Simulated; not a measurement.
The numbers below are computed, except where a source is named.
Task: Valence configurations of neutral bohrium (all share [Rn]). Code: a radial shooting solver on a logarithmic mesh with Libxc functionals. Model: Dirac Kohn-Sham, PBEsol, spin-unpolarised, spherical densities, finite nucleus; open shells are shared between the two j in proportion to 2j + 1; Fermi nuclear charge, rms radius 5.97 fm (estimated from 0.836 A^(1/3) + 0.57 fm). Order these by energy: 5f12 6d5 7s2 7p2; 5f14 6d3 7s2 7p2; 5f14 6d6 7s1; 5f14 6d5 7s2; 5f13 6d5 7s2 7p1; 5f14 6d4 7s2 7p1; 5f13 6d6 7s2; 5f14 6d5 7s1 7p1; 5f13 6d4.5 7s1.5 7p2; 5f13 6d4 7s2 7p2.

Result: From the lowest, in eV above it: 5f14 6d5 7s2 0.000; 5f14 6d6 7s1 2.939; 5f14 6d4 7s2 7p1 3.870; 5f14 6d5 7s1 7p1 6.203; 5f14 6d3 7s2 7p2 9.176; 5f13 6d6 7s2 33.358; 5f13 6d5 7s2 7p1 38.170; 5f13 6d4 7s2 7p2 44.537; 5f13 6d4.5 7s1.5 7p2 44.918; 5f12 6d5 7s2 7p2 84.616. NIST lists [Rn] 5f14 6d5 7s2 as the ground configuration; this level of theory agrees among the configurations tried. The energies are those of spherical spin-averaged densities, not of single terms.

Timing: 10 timed runs behind this took 0.22 to 0.25 s of wall time each (median 0.23 s), on one thread (processor not recorded).
